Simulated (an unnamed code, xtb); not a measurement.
One start, two levels: H6Si6 (intended: SMILES [SiH]1=[SiH][SiH]=[SiH][SiH]=[SiH]1), flat start with 0.12 A of noise.

```xyz
12

Si    -0.1120     1.7305    -1.4647
Si     1.7758     0.5004    -1.3006
Si     1.7833    -1.0191     0.0811
Si     0.2403    -1.6450     1.5621
Si    -1.8754    -0.6240     1.3533
Si    -1.9683     1.1231    -0.2569
H     -0.2596     2.5727    -2.6431
H      2.9800     0.6395    -1.9875
H      3.3751    -1.7124     0.4224
H      0.2139    -2.6296     2.5296
H     -3.0662    -0.8379     2.0453
H     -3.0868     1.9017    -0.3410
```
Charge 0, spin multiplicity 1.

With GFN2-xTB as run in xtb 6.7.1 the first stationary point (minimum) lies 47.7 kcal/mol below the start; the intended bonds are there; point group D3d.

Problem. What does PBE0-D3(BJ)/def2-TZVP, restricted in the unnamed code give from the same start?

Solution. The same connectivity: the first stationary point (minimum) lies 40.9 kcal/mol below the start; the intended bonds are there; point group D3d.
Distances (Å): Si1–Si2 2.213, Si1–Si6 2.213, Si1–H7 1.486, Si2–Si3 2.213, Si2–H8 1.486, Si3–Si4 2.213, Si3–H9 1.486, Si4–Si5 2.213, Si4–H10 1.486, Si5–Si6 2.213, Si5–H11 1.486, Si6–H12 1.486; angles (°): Si2–Si1–Si6 117.9, Si2–Si1–H7 118.1, Si6–Si1–H7 118.1, Si1–Si2–Si3 117.9, Si1–Si2–H8 118.1, Si3–Si2–H8 118.1, Si2–Si3–Si4 117.9, Si2–Si3–H9 118.1, Si4–Si3–H9 118.1, Si3–Si4–Si5 117.9, Si3–Si4–H10 118.1, Si5–Si4–H10 118.1, Si4–Si5–Si6 117.9, Si4–Si5–H11 118.1 (the first ones only).  Bonds are judged by distance (1.2 times the sum of covalent radii, 1.32 for bridging hydrogen, 1.5 where pieces are held stiffly; atoms across a flat four-ring of two O, N, S or halogen bridges, and doubly bridged s-block atoms, are not joined).
